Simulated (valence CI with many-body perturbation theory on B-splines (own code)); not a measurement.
**Ac75+: calculated level list**

Method: configuration interaction combined with many-body perturbation theory (CI+MBPT): four valence electrons over a frozen Dirac-Fock core [Ne], a basis of 11 s, 11 p, 10 d, 8 f, 5 g, 2 h functions for each j, with the one-electron correlation potential Σ1, the two-electron term Σ2, the three-electron term Σ3, Breit, model QED; selected CI, second order for the rest, scaled by the run's own slope (own B-spline code, finite nucleus).

The last digits are not significant, and no measured levels were compared; by estimate large intervals hold to a few tenths of a per cent, small ones and those within an open d or f shell to about a per cent. Among the levels kept, up to 590 cm⁻¹ of a level comes from second order outside the variational space, and about a tenth of that is noise between levels of different J, which matters for small intervals.

Levels 46 to 90 of 165, with energies above the lowest level, (3s^2 3p1/2^2) J=0. "Leading %" is the weight of the configuration and term that name the level; weights of strongly mixed levels are sums over their largest components and can fall short. In the jj column 3d3/2^4 stands for four electrons in 3d with j = 3/2.

```
No.  Configuration  Term  J  E (Ry)  Leading %  Second component      g                    Leading jj
 46         3s²3d²    ³F  2  175.08         42    16 % 3s²3d² ¹D  0.852           3s^2 3d3/2^2 (59 %)
 47         3s²3d²    ³P  0  177.42         42   27 % 3s3p²3d ³P                  3s^2 3d3/2^2 (65 %)
 48        3s3p²3d    ⁵D  4  177.54         46   35 % 3s3p²3d ⁵F  1.371   3s 3p1/2 3p3/2 3d5/2 (99 %)
 49        3s3p²3d    ³P  2  179.50         34   16 % 3s3p²3d ⁵P  1.345   3s 3p1/2 3p3/2 3d5/2 (97 %)
 50        3s3p²3d    ³G  5  179.67         63   37 % 3s3p²3d ⁵F  1.253  3s 3p1/2 3p3/2 3d5/2 (100 %)
 51        3s3p²3d    ³F  3  180.35         40   31 % 3s3p²3d ⁵P  1.298   3s 3p1/2 3p3/2 3d5/2 (98 %)
 52        3s3p²3d    ³D  3  181.34         61   11 % 3s3p²3d ⁵D  1.275   3s 3p1/2 3p3/2 3d5/2 (97 %)
 53        3s3p²3d    ³P  1  181.49         34   28 % 3s3p²3d ³D  1.159   3s 3p1/2 3p3/2 3d5/2 (98 %)
 54        3s3p²3d    ³F  4  181.71         42   32 % 3s3p²3d ¹G  1.166   3s 3p1/2 3p3/2 3d5/2 (95 %)
 55        3s3p²3d    ¹D  2  182.05         34   15 % 3s3p²3d ³P  1.107   3s 3p1/2 3p3/2 3d5/2 (95 %)
 56        3s3p²3d    ³D  3  182.68         38   13 % 3s3p²3d ¹F  1.179   3s 3p1/2 3p3/2 3d5/2 (88 %)
 57        3s3p²3d    ³F  4  182.94         53   26 % 3s3p²3d ³G  1.145   3s 3p1/2 3p3/2 3d5/2 (87 %)
 58        3s3p²3d    ³D  1  183.17         34   21 % 3s3p²3d ¹P  0.987   3s 3p1/2 3p3/2 3d5/2 (88 %)
 59        3s3p3d²   ⁵G°  2  183.83         20    12 % 3p³3d ³D°  0.829       3s 3p1/2 3d3/2^2 (50 %)
 60        3s3p²3d    ³S  1  184.33         26   24 % 3s3p²3d ³P  1.267   3s 3p1/2 3p3/2 3d5/2 (91 %)
 61        3s3p²3d    ³D  2  184.40         17   15 % 3s3p²3d ¹D  1.167   3s 3p1/2 3p3/2 3d5/2 (76 %)
 62        3s3p²3d    ¹F  3  184.41         35   20 % 3s3p²3d ³F  1.097   3s 3p1/2 3p3/2 3d5/2 (84 %)
 63        3s3p²3d    ³P  0  184.57         51   41 % 3s3p²3d ¹S          3s 3p1/2 3p3/2 3d5/2 (92 %)
 64          3p³3d   ³P°  0  185.31         49    18 % 3p³3d ⁵D°           3p1/2^2 3p3/2 3d3/2 (76 %)
 65        3s3p²3d    ³D  2  185.32         33   26 % 3s3p²3d ³P  1.162   3s 3p1/2 3p3/2 3d5/2 (98 %)
 66          3p³3d   ³F°  3  185.83         18    15 % 3p³3d ³G°  1.022    3p1/2^2 3p3/2 3d3/2 (66 %)
 67        3s3p3d²   ⁵G°  2  185.92         34  19 % 3s3p3d² ³F°  0.711       3s 3p1/2 3d3/2^2 (61 %)
 68          3p³3d   ³D°  1  185.96         32    24 % 3p³3d ³P°  1.041    3p1/2^2 3p3/2 3d3/2 (87 %)
 69        3s3p3d²   ⁵G°  3  187.36         17  12 % 3s3p3d² ³G°  1.003       3s 3p1/2 3d3/2^2 (67 %)
 70         3s²3d²    ³F  3  187.94         70   10 % 3s3p²3d ³F  1.068       3s^2 3d3/2 3d5/2 (70 %)
 71         3s²3d²    ¹G  4  188.77         63    21 % 3s²3d² ³F  1.054       3s^2 3d3/2 3d5/2 (84 %)
 72         3s²3d²    ³P  2  188.86         37    20 % 3s²3d² ¹D  1.158       3s^2 3d3/2 3d5/2 (74 %)
 73         3s²3d²    ³P  1  189.27         79    8 % 3s3p²3d ³P  1.466       3s^2 3d3/2 3d5/2 (79 %)
 74        3s3p3d²   ⁵D°  0  190.09         38  37 % 3s3p3d² ³P°              3s 3p1/2 3d3/2^2 (76 %)
 75        3s3p3d²   ³D°  1  190.20         38  30 % 3s3p3d² ⁵F°  0.612       3s 3p1/2 3d3/2^2 (96 %)
 76        3s3p3d²   ³P°  1  190.86         28  17 % 3s3p3d² ⁵D°  1.252       3s 3p1/2 3d3/2^2 (90 %)
 77        3s3p3d²   ³D°  2  191.08         26  16 % 3s3p3d² ⁵F°  1.122       3s 3p1/2 3d3/2^2 (86 %)
 78          3p³3d   ³F°  4  199.37         38    18 % 3p³3d ⁵D°  1.207    3p1/2^2 3p3/2 3d5/2 (78 %)
 79        3s3p3d²   ⁵G°  3  199.65         27  19 % 3s3p3d² ⁵F°  1.104   3s 3p1/2 3d3/2 3d5/2 (89 %)
 80        3s3p3d²   ⁵D°  2  199.79         10    10 % 3p³3d ³P°  1.221   3s 3p1/2 3d3/2 3d5/2 (55 %)
 81        3s3p3d²   ⁵D°  1  200.63         35  33 % 3s3p3d² ⁵P°  1.744   3s 3p1/2 3d3/2 3d5/2 (95 %)
 82        3s3p3d²   ⁵G°  4  200.77         37  20 % 3s3p3d² ³G°  1.115   3s 3p1/2 3d3/2 3d5/2 (93 %)
 83        3s3p3d²   ⁵D°  2  201.01         16    10 % 3p³3d ³P°  1.200   3s 3p1/2 3d3/2 3d5/2 (55 %)
 84         3s²3d²    ³F  4  201.12         73    24 % 3s²3d² ¹G  1.172           3s^2 3d5/2^2 (97 %)
 85          3p³3d   ³D°  3  201.82         21    11 % 3p³3d ¹F°  1.192    3p1/2^2 3p3/2 3d5/2 (65 %)
 86         3s²3d²    ¹D  2  202.07         46    45 % 3s²3d² ³P  1.192           3s^2 3d5/2^2 (97 %)
 87        3s3p3d²   ³G°  3  202.46         42  17 % 3s3p3d² ³F°  0.992   3s 3p1/2 3d3/2 3d5/2 (98 %)
 88        3s3p3d²   ³G°  5  202.57         34  30 % 3s3p3d² ³H°  1.104   3s 3p1/2 3d3/2 3d5/2 (99 %)
 89        3s3p3d²   ³H°  4  202.83         47  20 % 3s3p3d² ¹G°  0.929   3s 3p1/2 3d3/2 3d5/2 (96 %)
 90          3p³3d   ³P°  1  202.94         21    21 % 3p³3d ¹P°  1.157    3p1/2^2 3p3/2 3d5/2 (74 %)
```

Time and hardware: the calculation behind this took 2.2 min on one thread of Intel Xeon Platinum 8488C (Sapphire Rapids). The host was shared with other jobs, which can slow a run.
